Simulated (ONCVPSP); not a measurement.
PBEsol ONCV dataset for Zn (Z = 30), fully relativistic all-electron reference.

Input for ONCVPSP 4.0.1:

```
# ATOM AND REFERENCE CONFIGURATION
# atsym  z   nc   nv     iexc    psfile
  Zn 30.00    3    5  -116133      upf
#
#   n    l    f
    1    0    2.00
    2    0    2.00
    2    1    6.00
    3    0    2.00
    3    1    6.00
    3    2   10.00
    4    0    1.50
    4    1    0.50
#
# PSEUDOPOTENTIAL AND OPTIMIZATION
# lmax
    3
#
#   l,   rc,      ep,       ncon, nbas, qcut
    0    1.35    0.00    4    7   10.20
    1    1.05    0.00    4    7   10.60
    2    1.00    0.00    4    9   14.90
    3    1.25    0.09    5    8    9.80
#
# LOCAL POTENTIAL
# lloc, lpopt,  rc(5),   dvloc0
    4    5    0.95    0.00
#
# VANDERBILT-KLEINMAN-BYLANDER PROJECTORs
# l, nproj, debl
    0    2    3.10
    1    3    0.90
    2    2    1.50
    3    2    0.80
#
# MODEL CORE CHARGE
# icmod, fcfact, rcfact
    3    5.50    1.20
#
# LOG DERIVATIVE ANALYSIS
# epsh1, epsh2, depsh
   -6.00    5.00    0.04
#
# OUTPUT GRID
# rlmax, drl
    6.00    0.01
#
# TEST CONFIGURATIONS
# ncnf
    4
# nvcnf
#   n    l    f
    5
    3    0    2.00
    3    1    6.00
    3    2   10.00
    4    0    2.00
    4    1    0.00
#
    5
    3    0    2.00
    3    1    6.00
    3    2   10.00
    4    0    1.00
    4    1    0.00
#
    5
    3    0    2.00
    3    1    6.00
    3    2   10.00
    4    0    0.00
    4    1    0.00
#
    5
    3    0    2.00
    3    1    6.00
    3    2   10.00
    4    0    0.00
    4    1    1.00
#
```

Command:

```bash
oncvpspr.x < Zn.dat > Zn.out
```

Output (shortened: citation, most of the input echo, consistency checks and plot data are left out):

```
ONCVPSP  (Optimized Norm-Conservinng Vanderbilt PSeudopotential)
relativistic version 4.0.1

#   n    l    f        energy (Ha)
    1    0    2.00    -3.4970159D+02
    2    0    2.00    -4.2555023D+01
    2    1    6.00    -3.6616207D+01    -3.7492323D+01
    3    0    2.00    -4.7799200D+00
    3    1    6.00    -3.0655197D+00    -3.1781818D+00
    3    2   10.00    -4.1113497D-01    -4.2427963D-01
    4    0    1.50    -2.4854922D-01
    4    1    0.50    -5.9106629D-02    -6.1685579D-02

Reference configufation results
  iterations    38
  all-electron total energy (Ha)   -1.79457380D+03

Begin loop to  construct optimized pseudo wave functions
and semi-local pseudopoentials for all angular momenta

Calculating optimized projector #   1

 for l=   0

    Fraction of norm inside rc  0.982742
    Optimizing pswf for qcut=  10.20 a_B^-1,  ecut=  52.01 Ha
    Residual kinetic energy error=  8.89D-08 Ha

    Energy error per electron        Cutoff
         Ha          eV             Ha
         0.01000     0.27211       14.01
         0.00100     0.02721       17.93
         0.00010     0.00272       32.32
         0.00001     0.00027       40.17

Calculating optimized projector #   2

 for l=   0

    Fraction of norm inside rc  0.073406
    Optimizing pswf for qcut=  10.20 a_B^-1,  ecut=  52.01 Ha
    Residual kinetic energy error=  3.94D-07 Ha

    Energy error per electron        Cutoff
         Ha          eV             Ha
         0.01000     0.27211       10.16
         0.00100     0.02721       15.31
         0.00010     0.00272       35.04
         0.00001     0.00027       43.15

   Wellstate for l =  1  n =  5 kap= -2
     eigenvalue =   0.8409
     asymptotic potential =   1.3409
     half-point radius =  4.5213

Calculating optimized projector #   1

 for l=   1

    Fraction of norm inside rc  0.874191
    Optimizing pswf for qcut=  10.61 a_B^-1,  ecut=  56.28 Ha
    Residual kinetic energy error=  6.64D-05 Ha

    Energy error per electron        Cutoff
         Ha          eV             Ha
         0.01000     0.27211       38.12
         0.00100     0.02721       47.11
         0.00010     0.00272       54.70
         0.00001     0.00027      115.20

Calculating optimized projector #   2

 for l=   1

    Fraction of norm inside rc  0.011172
    Optimizing pswf for qcut=  10.61 a_B^-1,  ecut=  56.28 Ha
    Residual kinetic energy error=  2.45D-06 Ha

    Energy error per electron        Cutoff
         Ha          eV             Ha
         0.01000     0.27211       21.36
         0.00100     0.02721       33.60
         0.00010     0.00272       43.61
         0.00001     0.00027       51.67

Calculating optimized projector #   3

 for l=   1

    Fraction of norm inside rc  0.024427
    Optimizing pswf for qcut=  10.61 a_B^-1,  ecut=  56.28 Ha
    Residual kinetic energy error=  6.82D-06 Ha

    Energy error per electron        Cutoff
         Ha          eV             Ha
         0.01000     0.27211       26.82
         0.00100     0.02721       38.20
         0.00010     0.00272       47.53
         0.00001     0.00027       55.28

   Wellstate for l =  1  n =  5 kap=  1
     eigenvalue =   0.8383

Calculating optimized projector #   1

 for l=   1

    Fraction of norm inside rc  0.882425
    Optimizing pswf for qcut=  10.61 a_B^-1,  ecut=  56.28 Ha
    Residual kinetic energy error=  8.76D-05 Ha

    Energy error per electron        Cutoff
         Ha          eV             Ha
         0.01000     0.27211       38.88
         0.00100     0.02721       47.85
         0.00010     0.00272       56.33
         0.00001     0.00027      121.25

Calculating optimized projector #   2

 for l=   1

    Fraction of norm inside rc  0.011427
    Optimizing pswf for qcut=  10.61 a_B^-1,  ecut=  56.28 Ha
    Residual kinetic energy error=  3.52D-06 Ha

    Energy error per electron        Cutoff
         Ha          eV             Ha
         0.01000     0.27211       22.20
         0.00100     0.02721       34.56
         0.00010     0.00272       44.75
         0.00001     0.00027       52.77

Calculating optimized projector #   3

 for l=   1

    Fraction of norm inside rc  0.024381
    Optimizing pswf for qcut=  10.61 a_B^-1,  ecut=  56.28 Ha
    Residual kinetic energy error=  9.57D-06 Ha

    Energy error per electron        Cutoff
         Ha          eV             Ha
         0.01000     0.27211       27.53
         0.00100     0.02721       39.05
         0.00010     0.00272       48.46
         0.00001     0.00027       56.46

   Wellstate for l =  2  n =  4 kap= -3
     eigenvalue =   1.0889
     asymptotic potential =   1.5889
     half-point radius =  2.7740

Calculating optimized projector #   1

 for l=   2

    Fraction of norm inside rc  0.673574
    Optimizing pswf for qcut=  14.88 a_B^-1,  ecut= 110.72 Ha
    Residual kinetic energy error=  1.59D-05 Ha

    Energy error per electron        Cutoff
         Ha          eV             Ha
         0.01000     0.27211       78.36
         0.00100     0.02721       91.80
         0.00010     0.00272      102.10
         0.00001     0.00027      132.23

Calculating optimized projector #   2

 for l=   2

    Fraction of norm inside rc  0.091833
    Optimizing pswf for qcut=  14.88 a_B^-1,  ecut= 110.72 Ha
    Residual kinetic energy error=  7.71D-06 Ha

    Energy error per electron        Cutoff
         Ha          eV             Ha
         0.01000     0.27211       70.45
         0.00100     0.02721       86.95
         0.00010     0.00272       99.40
         0.00001     0.00027      109.87

   Wellstate for l =  2  n =  4 kap=  2
     eigenvalue =   1.0757

Calculating optimized projector #   1

 for l=   2

    Fraction of norm inside rc  0.679092
    Optimizing pswf for qcut=  14.88 a_B^-1,  ecut= 110.72 Ha
    Residual kinetic energy error=  1.63D-05 Ha

    Energy error per electron        Cutoff
         Ha          eV             Ha
         0.01000     0.27211       78.52
         0.00100     0.02721       91.93
         0.00010     0.00272      102.22
         0.00001     0.00027      132.98

Calculating optimized projector #   2

 for l=   2

    Fraction of norm inside rc  0.090786
    Optimizing pswf for qcut=  14.88 a_B^-1,  ecut= 110.72 Ha
    Residual kinetic energy error=  7.88D-06 Ha

    Energy error per electron        Cutoff
         Ha          eV             Ha
         0.01000     0.27211       70.56
         0.00100     0.02721       87.04
         0.00010     0.00272       99.48
         0.00001     0.00027      109.97

   Wellstate for l =  3  n =  4 kap= -4
     eigenvalue =   0.0900
     asymptotic potential =   0.5900
     half-point radius = 27.3949

   Wellstate for l =  3  n =  5 kap= -4
     eigenvalue =   0.8900
     asymptotic potential =   1.3900
     half-point radius =  7.1120

Calculating optimized projector #   1

 for l=   3

    Fraction of norm inside rc  0.000001
    Optimizing pswf for qcut=   9.79 a_B^-1,  ecut=  47.90 Ha
    Residual kinetic energy error=  3.26D-10 Ha

    Energy error per electron        Cutoff
         Ha          eV             Ha
         0.01000     0.27211        0.16
         0.00100     0.02721        0.33
         0.00010     0.00272        0.61
         0.00001     0.00027        1.50

Calculating optimized projector #   2

 for l=   3

    Fraction of norm inside rc  0.001820
    Optimizing pswf for qcut=   9.79 a_B^-1,  ecut=  47.90 Ha
    Residual kinetic energy error=  1.02D-06 Ha

    Energy error per electron        Cutoff
         Ha          eV             Ha
         0.01000     0.27211        2.73
         0.00100     0.02721        8.23
         0.00010     0.00272       21.58
         0.00001     0.00027       36.37

   Wellstate for l =  3  n =  4 kap=  3
     eigenvalue =   0.0900

   Wellstate for l =  3  n =  5 kap=  3
     eigenvalue =   0.8900

Calculating optimized projector #   1

 for l=   3

    Fraction of norm inside rc  0.000001
    Optimizing pswf for qcut=   9.79 a_B^-1,  ecut=  47.90 Ha
    Residual kinetic energy error=  3.27D-10 Ha

    Energy error per electron        Cutoff
         Ha          eV             Ha
         0.01000     0.27211        0.16
         0.00100     0.02721        0.33
         0.00010     0.00272        0.61
         0.00001     0.00027        1.50

Calculating optimized projector #   2

 for l=   3

    Fraction of norm inside rc  0.001821
    Optimizing pswf for qcut=   9.79 a_B^-1,  ecut=  47.90 Ha
    Residual kinetic energy error=  1.02D-06 Ha

    Energy error per electron        Cutoff
         Ha          eV             Ha
         0.01000     0.27211        2.73
         0.00100     0.02721        8.24
         0.00010     0.00272       21.61
         0.00001     0.00027       36.40

Construct Vanderbilt / Kleinmman-Bylander projectors

B matrix Hermiticity error, ll=  0  kap= -1
   1   2    5.6553D-04

  Orthonormal projector coefficients  9.6159E+00  1.7562E+00

B matrix Hermiticity error, ll=  1  kap= -2
   1   2    2.1087D-04
   1   3   -4.1593D-04
   2   3    1.5168D-05

  Orthonormal projector coefficients  7.8237E+00  1.5964E+00 -1.1127E+00

B matrix Hermiticity error, ll=  1  kap=  1
   1   2    2.2476D-04
   1   3   -4.3122D-04
   2   3    1.5425D-05

  Orthonormal projector coefficients  4.6749E+00  1.6850E+00 -1.3406E+00

B matrix Hermiticity error, ll=  2  kap= -3
   1   2    2.2180D-04

  Orthonormal projector coefficients -1.7452E+01 -4.6001E+00

B matrix Hermiticity error, ll=  2  kap=  2
   1   2    2.2400D-04

  Orthonormal projector coefficients -1.7527E+01 -4.6278E+00

B matrix Hermiticity error, ll=  3  kap= -4
   1   2    4.3889D-09

  Orthonormal projector coefficients -3.1971E+01 -1.4081E+00

B matrix Hermiticity error, ll=  3  kap=  3
   1   2    4.3905D-09

  Orthonormal projector coefficients -3.1151E+01 -1.4049E+00

 Orthonormal scalar projector coefficients, l =  1
  6.5491E+00  1.5896E+00 -1.1855E+00  2.5453E-01  3.7387E-03 -5.3623E-05

 Orthonormal spin-orbit projector coefficients, l =  1
  3.0750E+00 -1.0074E+00  2.3344E-01 -1.4831E-01  4.0446E-02 -1.1616E-03

 Orthonormal scalar projector coefficients, l =  2
 -1.7482E+01 -4.6112E+00 -8.7762E-07 -1.1863E-07

 Orthonormal spin-orbit projector coefficients, l =  2
  3.0251E-02  1.0996E-02 -2.8191E-04 -3.9780E-05

 Orthonormal scalar projector coefficients, l =  3
 -3.1620E+01 -1.4068E+00 -5.3944E-06 -4.6392E-07

 Orthonormal spin-orbit projector coefficients, l =  3
 -2.3716E-01  1.8249E-03  1.9793E-04 -1.4439E-04

Model core correction analysis
  based on d2Exc/dn_idn_j

d2excae - all-electron derivatives

   -3.246954D-02   -3.027860D-02   -2.264578D-02   -1.467652D-03
   -4.800268D-04
   -3.027865D-02   -2.937748D-02   -2.235320D-02   -1.768435D-03
   -5.598087D-04
   -2.264587D-02   -2.235326D-02   -2.104002D-02   -5.243699D-03
   -1.967791D-03
   -1.467631D-03   -1.768376D-03   -5.242935D-03   -2.898713D-02
   -2.146048D-02
   -4.800272D-04   -5.598008D-04   -1.967214D-03   -2.145240D-02
   -2.905692D-02

d2excps - pseudofunction derivatives with no core correction

   -5.504077D-02   -4.200568D-02   -3.264390D-02   -2.748608D-03
   -7.248953D-04
   -4.200694D-02   -4.029246D-02   -3.310720D-02   -2.354902D-03
   -7.463060D-04
   -3.264434D-02   -3.310735D-02   -2.959500D-02   -6.676604D-03
   -2.470878D-03
   -2.749171D-03   -2.354738D-03   -6.675066D-03   -3.507798D-02
   -2.571785D-02
   -7.249306D-04   -7.462869D-04   -2.469678D-03   -2.570821D-02
   -3.438791D-02

rms 2nd derivative error    7.793888E-03

rmatch, rhocmatch    0.3343   92.8083

Teter function model core charge with specified parameters

d2excps - pseudofunction derivatives with core correction

   -4.183576D-02   -3.877692D-02   -3.134953D-02   -1.952723D-03
   -6.421299D-04
   -3.877691D-02   -3.886604D-02   -3.235443D-02   -2.165573D-03
   -7.101793D-04
   -3.134965D-02   -3.235457D-02   -2.913881D-02   -6.602326D-03
   -2.451935D-03
   -1.952646D-03   -2.165403D-03   -6.600786D-03   -3.502998D-02
   -2.571301D-02
   -6.421287D-04   -7.101592D-04   -2.450735D-03   -2.570338D-02
   -3.438701D-02

rms 2nd derivative error    5.815410E-03

Pseudoatom total energy -225.683423

Diagnostic tests using Vanderbilt-Kleinman-Bylander pseudopotentials
  relativistic with J = L +/- 1/2 projectors

   l  kap   rcore       rmatch      e in        delta e    norm test   slope test

   0  -1   1.3552902   1.3964398  -4.7799200   0.0000094   1.0002644   1.0002296
   0  -1   1.3552902   1.3964398  -0.2485492   0.0000037   1.0000319   1.0000227

   1  -2   1.0541857   1.0861931  -3.0655197   0.0000180   1.0002120   1.0002493
   1   1   1.0541857   1.0861931  -3.1781818   0.0000640   1.0002233   1.0002406
   1  -2   1.0541857   1.0861931  -0.0591066   0.0000037   1.0001240   1.0000798
   1   1   1.0541857   1.0861931  -0.0616856   0.0000097   1.0002058   1.0001567
   1  -2   1.0541857   1.0861931   0.8408934   0.0001346   1.0004892   1.0004892
   1   1   1.0541857   1.0861931   0.8350354   0.0001638   1.0004888   1.0004888

   2  -3   1.0049241   1.0354358  -0.4111350  -0.0000307   1.0001576   1.0002130
   2   2   1.0049241   1.0354358  -0.4242796   0.0000234   1.0001776   1.0001196
   2  -3   1.0049241   1.0354358   1.0888650  -0.0000101   1.0003543   1.0003543
   2   2   1.0049241   1.0354358   1.0861211  -0.0000096   1.0003572   1.0003572

   3  -4   1.2538875   1.2919582   0.0900000   0.0000226   1.0000566   1.0000566
   3   3   1.2538875   1.2919582   0.0899999   0.0000602   1.0000586   1.0000586
   3  -4   1.2538875   1.2919582   0.8900000   0.0000395   1.0000740   1.0000740
   3   3   1.2538875   1.2919582   0.8899918   0.0000741   1.0000758   1.0000758

Diagnostic tests using Vanderbilt-Kleinman-Bylander pseudopotentials
  relativistic with scalar and spin-orbit non-local projectors

   l  kap   rcore       rmatch      e in        delta e    norm test   slope test

   0  -1   1.3552902   1.3964398  -4.7799200   0.0000094   1.0002644   1.0002296
   0  -1   1.3552902   1.3964398  -0.2485492   0.0000037   1.0000319   1.0000227

   1  -2   1.0541857   1.0861931  -3.0655197  -0.0002969   1.0002116   1.0001701
   1   1   1.0541857   1.0861931  -3.1781818  -0.0005278   1.0001870   1.0000637
   1  -2   1.0541857   1.0861931  -0.0591066   0.0000027   1.0000754   1.0000707
   1   1   1.0541857   1.0861931  -0.0616856   0.0000089   1.0001688   1.0001493
   1  -2   1.0541857   1.0861931   0.8408934   0.0001128   1.0004615   1.0004615
   1   1   1.0541857   1.0861931   0.8350354   0.0001519   1.0004760   1.0004760

   2  -3   1.0049241   1.0354358  -0.4111350  -0.0000306   1.0001576   1.0002132
   2   2   1.0049241   1.0354358  -0.4242796   0.0000235   1.0001776   1.0001197
   2  -3   1.0049241   1.0354358   1.0888650  -0.0000100   1.0003543   1.0003543
   2   2   1.0049241   1.0354358   1.0861211  -0.0000095   1.0003572   1.0003572

   3  -4   1.2538875   1.2919582   0.0900000  -0.0001566   1.0000584   1.0000584
   3   3   1.2538875   1.2919582   0.0899999   0.0003069   1.0000562   1.0000562
   3  -4   1.2538875   1.2919582   0.8900000  -0.0001422   1.0000755   1.0000755
   3   3   1.2538875   1.2919582   0.8899918   0.0003243   1.0000738   1.0000738

Ghost test for J = L + 1/2

 Testing for bound ghosts
   n   l    E NL Schr. Eq   E Basis Diag.   E Cutoff

   1   0       -4.779911       -4.779910    103.99
   2   0       -0.248546       -0.163866    103.99

   2   1       -3.065502       -3.065420    273.14
   3   1       -0.059103        0.458437    273.14

   3   2       -0.411166       -0.397815    438.73

 Testing for highly-localized positive-energy ghosts
       l    <radius>/rc     E Basis Diag.   E Cutoff

Ghost test for J = L - 1/2

 Testing for bound ghosts
   n   l    E NL Schr. Eq   E Basis Diag.   E Cutoff

   1   0       -4.779911       -4.779910    103.99
   2   0       -0.248546       -0.163866    103.99

   2   1       -3.178118       -3.178051    273.14
   3   1       -0.061676        0.440830    273.14

   3   2       -0.424256       -0.411510    438.73

 Testing for highly-localized positive-energy ghosts
       l    <radius>/rc     E Basis Diag.   E Cutoff

Test configuration 0

   n   l kap    f        eae           eps        diff
   1   0  -1  2.0000 -349.70159172
   2   0  -1  2.0000  -42.55502275
   2   1  -2  4.0000  -36.61620722
   2   1   1  2.0000  -37.49232274
   3   0  -1  2.0000   -4.77991995   -4.77991058    9.38E-06
   3   1  -2  4.0000   -3.06551970   -3.06550171    1.80E-05
   3   1   1  2.0000   -3.17818184   -3.17811784    6.40E-05
   3   2  -3  6.0000   -0.41113497   -0.41116571   -3.07E-05
   3   2   2  4.0000   -0.42427963   -0.42425623    2.34E-05
   4   0  -1  1.5000   -0.24854922   -0.24854554    3.68E-06
   4   1  -2  0.3333   -0.05910663   -0.05910289    3.73E-06
   4   1   1  0.1667   -0.06168558   -0.06167585    9.73E-06

    Total energies and differences
      AE_ref= -1.79457380E+03  AE_tst= -1.79457380E+03  dif=  0.00E+00
      PS_ref= -2.25683423E+02  PS_tst= -2.25683423E+02  dif= -1.14E-13
      PSP excitation error=  1.14E-13

Test configuration 1

   n   l kap    f        eae           eps        diff
   1   0  -1  2.0000 -349.65803850
   2   0  -1  2.0000  -42.51372575
   2   1  -2  4.0000  -36.57477093
   2   1   1  2.0000  -37.45086527
   3   0  -1  2.0000   -4.73646718   -4.73642637    4.08E-05
   3   1  -2  4.0000   -3.02191946   -3.02194646   -2.70E-05
   3   1   1  2.0000   -3.13463836   -3.13460305    3.53E-05
   3   2  -3  6.0000   -0.36845103   -0.36845158   -5.48E-07
   3   2   2  4.0000   -0.38156443   -0.38150647    5.80E-05
   4   0  -1  2.0000   -0.22041741   -0.22041953   -2.12E-06
   4   1  -2  0.0000   -0.03879338   -0.03879338    0.00E+00
   4   1   1  0.0000   -0.04106695   -0.04106695    0.00E+00

    Total energies and differences
      AE_ref= -1.79457380E+03  AE_tst= -1.79466614E+03  dif= -9.23E-02
      PS_ref= -2.25683423E+02  PS_tst= -2.25775755E+02  dif= -9.23E-02
      PSP excitation error=  8.08E-07

Test configuration 2

   n   l kap    f        eae           eps        diff
   1   0  -1  2.0000 -350.01503547
   2   0  -1  2.0000  -42.86306881
   2   1  -2  4.0000  -36.92472586
   2   1   1  2.0000  -37.80090191
   3   0  -1  2.0000   -5.09188578   -5.09165727    2.29E-04
   3   1  -2  4.0000   -3.37793807   -3.37775186    1.86E-04
   3   1   1  2.0000   -3.49046361   -3.49025115    2.12E-04
   3   2  -3  6.0000   -0.72204281   -0.72213654   -9.37E-05
   3   2   2  4.0000   -0.73525371   -0.73529984   -4.61E-05
   4   0  -1  1.0000   -0.51391816   -0.51387782    4.03E-05
   4   1  -2  0.0000   -0.28177672   -0.28177672    0.00E+00
   4   1   1  0.0000   -0.28642674   -0.28642674    0.00E+00

    Total energies and differences
      AE_ref= -1.79457380E+03  AE_tst= -1.79430230E+03  dif=  2.72E-01
      PS_ref= -2.25683423E+02  PS_tst= -2.25411933E+02  dif=  2.71E-01
      PSP excitation error=  1.84E-05

Test configuration 3

psatom_r: WARNING lschvkbb convergence error n,l,kap,iter=   3   1  -2

ea(ii),et,emin,emax -6.382947E-02 -7.021241E-02 -7.021241E-02 -7.021241E-02
run_config_r: WARNING for fully non-local PS atom,
 WARNING no output for configuration 4

Test configuration 4

   n   l kap    f        eae           eps        diff
   1   0  -1  2.0000 -350.08273417
   2   0  -1  2.0000  -42.92648575
   2   1  -2  4.0000  -36.98832558
   2   1   1  2.0000  -37.86453637
   3   0  -1  2.0000   -5.15963203   -5.15971530   -8.33E-05
   3   1  -2  4.0000   -3.44579680   -3.44560254    1.94E-04
   3   1   1  2.0000   -3.55824071   -3.55806211    1.79E-04
   3   2  -3  6.0000   -0.78749125   -0.78767348   -1.82E-04
   3   2   2  4.0000   -0.80076553   -0.80091058   -1.45E-04
   4   0  -1  0.0000   -0.55478152   -0.55478152    0.00E+00
   4   1  -2  0.6667   -0.31661718   -0.31657971    3.75E-05
   4   1   1  0.3333   -0.32156766   -0.32151804    4.96E-05

    Total energies and differences
      AE_ref= -1.79457380E+03  AE_tst= -1.79406869E+03  dif=  5.05E-01
      PS_ref= -2.25683423E+02  PS_tst= -2.25178330E+02  dif=  5.05E-01
      PSP excitation error=  2.24E-05
```

The run took about 19 s on one core of a shared server CPU.
